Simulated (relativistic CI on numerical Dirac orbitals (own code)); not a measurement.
**Slater and spin-orbit integrals, Db64+**

Calculated at this level of theory: Dirac-Coulomb-Breit CI, KLI orbitals optimised for each configuration, model QED (radiative potential, 1s self-energy scaled to tabulated hydrogen-like ionisation energies), unscaled Slater integrals (own radial code, finite nucleus).

Slater integrals F^k, G^k are unscaled and averaged over j, outside the closed core [Ar] 3d10; ζ comes from projecting the Hamiltonian with its Breit term on Σ l·s of the shell.

- 4s²4p⁶4d⁵: F^2(4d,4d) = 386160, F^4(4d,4d) = 263040, ζ(4d) = 366180 cm⁻¹; <r>(4d) = 0.2567, <r^2>(4d) = 0.07559 (bohr units).
- 4s²4p⁶4d⁴4f: F^2(4d,4d) = 385980, F^4(4d,4d) = 262910, ζ(4d) = 365870, F^2(4d,4f) = 391450, F^4(4d,4f) = 253090, G^1(4d,4f) = 372180, G^3(4d,4f) = 265100, G^5(4d,4f) = 197400, ζ(4f) = 81148 cm⁻¹; <r>(4d) = 0.2569, <r^2>(4d) = 0.07568, <r>(4f) = 0.2344, <r^2>(4f) = 0.06187 (bohr units).
- 4s²4p⁵4d⁶: ζ(4p) = 3.2888e+06, F^2(4d,4d) = 386120, F^4(4d,4d) = 263000, F^2(4p,4d) = 385330, G^1(4p,4d) = 471320, G^3(4p,4d) = 302190, ζ(4d) = 365480 cm⁻¹; <r>(4p) = 0.2549, <r^2>(4p) = 0.07414, <r>(4d) = 0.2568, <r^2>(4d) = 0.0756 (bohr units).

Give the Racah parameters of the d shell in 4s²4p⁶4d⁵.

B = F²/49 − 5F⁴/441 = 4899 cm⁻¹ and C = 35F⁴/441 = 20876 cm⁻¹.

Averages of the first 9 configurations, taken without configuration mixing, which lowers the lowest level and can move excited configurations by several eV; other configurations of the list can lie among them:

```csv
Configuration,Parity,States,Average energy above the lowest level (eV)
4s²4p⁶4d⁵,even,252,230.4
4s²4p⁶4d⁴4f,odd,2940,638.1
4s²4p⁵4d⁶,odd,1260,807.6
4s4p⁶4d⁵4f,odd,7056,1835.1
4p⁶4d⁷,even,120,2639.6
4p⁵4d⁸,odd,270,3212.2
4s²4p⁶4d³5s²,even,120,2705.2
4s²4p⁶4d²4f5s²,odd,630,3110.8
4s4p⁶4d³4f5s²,odd,3360,4310.5
```

The run behind this took 1.9 s of wall time on one thread of Arm Neoverse N1. The host was shared, so the time is rough.
